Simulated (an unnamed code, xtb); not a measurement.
One start, two levels: [diboron tetrachloride]+ (intended: bonds Cl1–B2, B2–Cl3, B2–B4, B4–Cl5, B4–Cl6), torsions set: Cl1-B2-B4-Cl5 = 180 deg.

```xyz
6

Cl     1.6142    -1.1006     1.1803
B      0.0917    -0.6854     0.4967
Cl    -1.2293    -1.7232     0.8655
B     -0.0950     0.6871    -0.4985
Cl    -1.6159     1.1024    -1.1816
Cl     1.2343     1.7196    -0.8626
```
Charge +1, spin multiplicity 2.

With GFN2-xTB as run in xtb the first stationary point (first-order saddle, 26i cm⁻¹; D2h, probably held by the symmetry of the start) lies 5.15 kcal/mol below the start; after following the imaginary mode down by a further 2.16 kcal/mol, the intended bonds are there; point group D2d.

### Question
What does PBE0/def2-TZVP, unrestricted (unnamed code) give from the same start?

### Answer
The same connectivity: the first stationary point (minimum) lies 23.0 kcal/mol below the start; the intended bonds are there; point group D2d.
Bonds (Å): Cl1–B2 1.680, B2–Cl3 1.680, B2–B4 1.878, B4–Cl5 1.680, B4–Cl6 1.680; angles (°): Cl1–B2–Cl3 137.2, Cl1–B2–B4 111.4, Cl3–B2–B4 111.4, B2–B4–Cl5 111.4, B2–B4–Cl6 111.4, Cl5–B4–Cl6 137.2. GFN2-xTB: This xTB method has no spin polarisation; the multiplicity only sets the occupations.
PBE0: <S²> = 0.75. Bonds are judged by distance (1.2 times the sum of covalent radii, 1.32 for bridging hydrogen, 1.5 where pieces are held stiffly; atoms across a flat four-ring of two O, N, S or halogen bridges, and doubly bridged s-block atoms, are not joined).
